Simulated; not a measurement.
Rg, 111 electrons, occupied as [Rn] 5f14 6d10 7s1 (a chosen configuration; the ground configuration is not known).

All-electron calculation, scalar-relativistic Kohn-Sham, exchange-only LDA, spin-polarised, spherical densities, finite nucleus; open shells are filled with parallel spins first (spin-orbit coupling, left out, can overturn this in heavy ions); Fermi nuclear charge, rms radius 6.05 fm (estimated from 0.836 A^(1/3) + 0.57 fm). Program: a radial shooting solver on a logarithmic mesh with Libxc functionals.

Energy parts (eV):
part                   energy
total             -1244848.05
kinetic            1633889.96
electron-nucleus  -3306714.22
Hartree             445318.56
exchange            -17342.36

Orbitals (lengths in bohr, moments of r in powers of bohr; r(max) is where P^2 peaks):
[
 {"orbital": "1s up", "occ.": "1", "eigenvalue (eV)": "-187342.3", "r(max)": "0.005409"},
 {"orbital": "1s down", "occ.": "1", "eigenvalue (eV)": "-187342.3", "r(max)": "0.005409"},
 {"orbital": "2s up", "occ.": "1", "eigenvalue (eV)": "-37957.48", "r(max)": "0.03495"},
 {"orbital": "2s down", "occ.": "1", "eigenvalue (eV)": "-37957.47", "r(max)": "0.03495"},
 {"orbital": "2p up", "occ.": "3", "eigenvalue (eV)": "-28724.62", "r(max)": "0.03225"},
 {"orbital": "2p down", "occ.": "3", "eigenvalue (eV)": "-28724.62", "r(max)": "0.03225"},
 {"orbital": "3s up", "occ.": "1", "eigenvalue (eV)": "-10138.34", "r(max)": "0.1010"},
 {"orbital": "3s down", "occ.": "1", "eigenvalue (eV)": "-10138.33", "r(max)": "0.1010"},
 {"orbital": "3p up", "occ.": "3", "eigenvalue (eV)": "-7671.925", "r(max)": "0.1093"},
 {"orbital": "3p down", "occ.": "3", "eigenvalue (eV)": "-7671.919", "r(max)": "0.1093"},
 {"orbital": "3d up", "occ.": "5", "eigenvalue (eV)": "-6141.357", "r(max)": "0.09050"},
 {"orbital": "3d down", "occ.": "5", "eigenvalue (eV)": "-6141.352", "r(max)": "0.09050"},
 {"orbital": "4s up", "occ.": "1", "eigenvalue (eV)": "-2871.434", "r(max)": "0.2239"},
 {"orbital": "4s down", "occ.": "1", "eigenvalue (eV)": "-2871.426", "r(max)": "0.2239"},
 {"orbital": "4p up", "occ.": "3", "eigenvalue (eV)": "-2072.995", "r(max)": "0.2500"},
 {"orbital": "4p down", "occ.": "3", "eigenvalue (eV)": "-2072.985", "r(max)": "0.2500"},
 {"orbital": "4d up", "occ.": "5", "eigenvalue (eV)": "-1490.907", "r(max)": "0.2528"},
 {"orbital": "4d down", "occ.": "5", "eigenvalue (eV)": "-1490.897", "r(max)": "0.2528"},
 {"orbital": "4f up", "occ.": "7", "eigenvalue (eV)": "-945.7976", "r(max)": "0.2130"},
 {"orbital": "4f down", "occ.": "7", "eigenvalue (eV)": "-945.7885", "r(max)": "0.2130"},
 {"orbital": "5s up", "occ.": "1", "eigenvalue (eV)": "-731.3615", "r(max)": "0.4465"},
 {"orbital": "5s down", "occ.": "1", "eigenvalue (eV)": "-731.3494", "r(max)": "0.4465"},
 {"orbital": "5p up", "occ.": "3", "eigenvalue (eV)": "-465.6168", "r(max)": "0.5108"},
 {"orbital": "5p down", "occ.": "3", "eigenvalue (eV)": "-465.6002", "r(max)": "0.5108"},
 {"orbital": "5d up", "occ.": "5", "eigenvalue (eV)": "-254.6994", "r(max)": "0.5626"},
 {"orbital": "5d down", "occ.": "5", "eigenvalue (eV)": "-254.6769", "r(max)": "0.5626"},
 {"orbital": "6s up", "occ.": "1", "eigenvalue (eV)": "-124.9468", "r(max)": "0.8906"},
 {"orbital": "6s down", "occ.": "1", "eigenvalue (eV)": "-124.9159", "r(max)": "0.8907"},
 {"orbital": "5f up", "occ.": "7", "eigenvalue (eV)": "-61.8176", "r(max)": "0.6263"},
 {"orbital": "5f down", "occ.": "7", "eigenvalue (eV)": "-61.7889", "r(max)": "0.6262"},
 {"orbital": "6p up", "occ.": "3", "eigenvalue (eV)": "-55.1503", "r(max)": "1.084"},
 {"orbital": "6p down", "occ.": "3", "eigenvalue (eV)": "-55.0533", "r(max)": "1.084"},
 {"orbital": "7s up", "occ.": "1", "eigenvalue (eV)": "-7.8285", "r(max)": "2.168"},
 {"orbital": "7s down", "occ.": "0", "eigenvalue (eV)": "-7.0938", "r(max)": "2.156"},
 {"orbital": "6d up", "occ.": "5", "eigenvalue (eV)": "-5.5770", "r(max)": "1.451"},
 {"orbital": "6d down", "occ.": "5", "eigenvalue (eV)": "-5.1304", "r(max)": "1.443"}
]

The highest occupied level is 6d down at -5.130 eV. The configuration is held as typed, so some empty levels lie below it. Spin moment in Bohr magnetons: 1.

Cost: the run behind this took 0.27 s of wall time on one thread (processor not recorded).
